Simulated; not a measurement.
The numbers below are computed, except where a source is named.
The nuclear charge of neutral actinium is varied continuously with 89 electrons held in [Rn] 6d1 7s2. Level of theory: scalar-relativistic Kohn-Sham, PBE, spin-polarised, spherical densities, point nucleus; open shells are filled with parallel spins first (spin-orbit coupling, left out, can overturn this in heavy ions) (a radial shooting solver on a logarithmic mesh with Libxc functionals). By the Hellmann-Feynman theorem dE/dZ = E(electron-nucleus)/Z, the electronic potential at the nucleus. The scalar-relativistic energy here is not variational (the density holds large components alone), so the two differ by a part that grows with Z.

Z     E (hartree)  E(electron-nucleus)/Z (hartree)  HOMO  e(HOMO) (eV)  <r> HOMO (bohr)
88.8  -25556.8536                         -724.972    6d        -1.266            3.785
89    -25703.8815                         -727.668    6d        -2.441            3.524
89.2  -25851.4660                         -730.368    6d        -3.729            3.329
89.4  -25999.6080                         -733.073    6d        -5.116            3.173
89.6  -26148.3086                         -735.783    6d        -6.590            3.044
89.8  -26297.5690                         -738.498    6d        -8.145            2.934
90    -26447.3905                         -741.219    6d        -9.774            2.838

The central difference of E at Z = 89 is -736.531 hartree, to compare with the third column; the second derivative is -13.9 hartree.

Run times: 7 timed runs behind this needed 0.34 to 0.36 s of wall time each (median 0.35 s), on one thread (processor not recorded).
